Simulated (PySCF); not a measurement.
A species of formula C3H6O2Si has this rotational fingerprint, computed with PySCF, PBE0-D3(BJ)/def2-SVP geometry optimisation, gas phase:

```
Rotational constants : A = 4209, B = 3013, C = 1883 MHz
Dipole components    : |μa| = 1.99 D, |μb| = 0.39 D, |μc| = 0.78 D
Inertial defect      : -19.40 u·Å²
κ                    : -0.03
```

Question: Which candidate fits, each taken in the one conformer that was computed?
A. `[CH:1]1=[CH:2][O:3][SiH2:4][O:5][CH2:6]1` with C1–C2–O3–Si4 8°, C2–O3–Si4–O5 -22°, O3–Si4–O5–C6 33°, Si4–O5–C6–C1 -26°
B. `[CH:1]#[C:2][Si@H:3]([OH:4])[O:5][CH3:6]` with C2–Si3–O4–H -56°, C2–Si3–O5–C6 -43°
C. `[CH2:1]=[CH:2][SiH2:3][C:4](=[O:5])[OH:6]` with C1–C2–Si3–C4 130°, C2–Si3–C4–O5 15°, Si3–C4–O6–H -178°
D. `[O:1]=[C:2]1[CH2:3][O:4][CH2:5][SiH2:6]1` with O1–C2–C3–O4 167°, C2–C3–O4–C5 47°, C3–O4–C5–Si6 -52°, O4–C5–Si6–C2 33°
E. `[O:1]=[CH:2]/[CH:3]=[CH:4]/[O:5][SiH3:6]` with O1–C2–C3–C4 0°, C3–C4–O5–Si6 170°

Answer: D. It is O=C1COC[SiH2]1, an asymmetric top, point group C1. The candidates at the same level (rigid rotor, commonest isotopes):

| SMILES | A (MHz) | B (MHz) | C (MHz) | μa (D) | μb (D) | μc (D) | Δ (u·Å²) | point group | rotor |
| --- | --- | --- | --- | --- | --- | --- | --- | --- | --- |
| C1=CO[SiH2]OC1 | 4493 | 3614 | 2103 | 0.91 | 0.14 | 0.51 | -12.04 | – | asymmetric top |
| O=C1COC[SiH2]1 | 4209 | 3013 | 1883 | 1.99 | 0.39 | 0.78 | -19.40 | C1 | asymmetric top |
| C#C[Si@H](O)OC | 3161 | 2624 | 1560 | 0.75 | 1.97 | 1.03 | -28.52 | C1 | asymmetric top |
| O=C/C=C/O[SiH3] | 11362 | 1093 | 1010 | 3.16 | 1.01 | 0.13 | -6.53 | – | near-prolate asymmetric top |
| C=C[SiH2]C(=O)O | 6373 | 1565 | 1342 | 0.31 | 0.79 | 0.32 | -25.59 | C1 | near-prolate asymmetric top |

`O=C/C=C/O[SiH3]` has A 170 % too high; `C=C[SiH2]C(=O)O` has A 51 % too high; `C#C[Si@H](O)OC` has A 25 % too low; `C1=CO[SiH2]OC1` has B 20 % too high. No structure here is proved a minimum.

Timing: 5 timed runs behind this (PBE0-D3(BJ)/def2-SVP geometry optimisation; inputs of 12 atoms) needed 46 to 91 s of wall time each (median 57 s), on one thread of Arm Neoverse N1 or Arm Neoverse V1. The hosts were shared with other jobs.
